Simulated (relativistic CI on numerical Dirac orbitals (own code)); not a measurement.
## Hyperfine structure of Th⁴⁴⁺, mass number 229

Calculated at this level of theory: Dirac-Coulomb-Breit CI, separate exchange-only KLI orbitals for each configuration, model QED (radiative potential, 1s self-energy scaled to tabulated hydrogen-like ionisation energies), unscaled Slater integrals (own radial code, finite nucleus).

Configurations in the expansion (outside the closed core [Ar] 3d10): 4s²4p⁶4d¹⁰, 4s²4p⁶4d⁹4f, 4s²4p⁵4d¹⁰4f, 4s4p⁶4d¹⁰4f, 4s²4p⁶4d⁹5s, 4s²4p⁶4d⁹5p, 4s²4p⁶4d⁹5d, 4s²4p⁵4d¹⁰5s, 4p⁶4d¹⁰4f², 4p⁶4d⁹4f³, 4p⁵4d¹⁰4f³, 4p⁶4d⁹4f²5s, 4p⁶4d⁹4f²5p, 4p⁶4d⁹4f²5d. Double excitations out of closed p, d and f shells are left out; levels of such configurations are missing from the list, as are those of other unlisted configurations, and high levels can miss mixing partners. These lack a partner that the ground configuration has and come out too high: 4s²4p⁵4d¹⁰5s.

Nuclear spin I = 5/2, μ = 0.46 μN, Q = 3.11 b (tables of Stone and Pyykkö). The electronic factors are computed for point nuclear moments, without core polarisation or the Bohr-Weisskopf and QED corrections.

```tsv
Level	E (cm⁻¹)	A (MHz)	B (MHz)
4s²4p⁶4d⁹4f ³P°1	2200353	2301	25000
4s²4p⁶4d⁹4f ³H°5	2243096	3072	-104000
4s²4p⁶4d⁹4f ³D°2	2250399	2836	28600
4s²4p⁶4d⁹4f ³F°3	2280905	2992	2980
4s²4p⁶4d⁹4f ³H°6	2331231	2332	-100000
4s²4p⁶4d⁹4f ¹D°2	2342579	931.6	66300
4s²4p⁶4d⁹4f ³F°4	2385739	2089	48800
4s²4p⁶4d⁹4f ³G°5	2404880	2255	-22000
```

Levels with J = 0, under 50 % of one LS term, or S terms without an open s electron are left out. Small factors come from cancelling terms and can be off by tens of per cent or more.

At this charge energies of transitions that change n are usually good to better than 1 %, and those within a shell (Δn = 0) to a few per cent.

Q: Give the hyperfine levels of 4s²4p⁶4d⁹4f ³P°1 relative to its centre of gravity.

A: With K = F(F + 1) − I(I + 1) − J(J + 1), E = AK/2 + B[¾K(K + 1) − I(I + 1)J(J + 1)]/[2I(2I − 1)J(2J − 1)]: F = 3/2: 9433, F = 5/2: -22280, F = 7/2: 12000 MHz.

LS names give the leading component of a level, which can be under half, so a name can repeat, a term be missing and a line seem to break the LS rules.

The calculation behind this took 1.9 s of wall time on one thread of Arm Neoverse V1. The host was shared, so the time is rough.
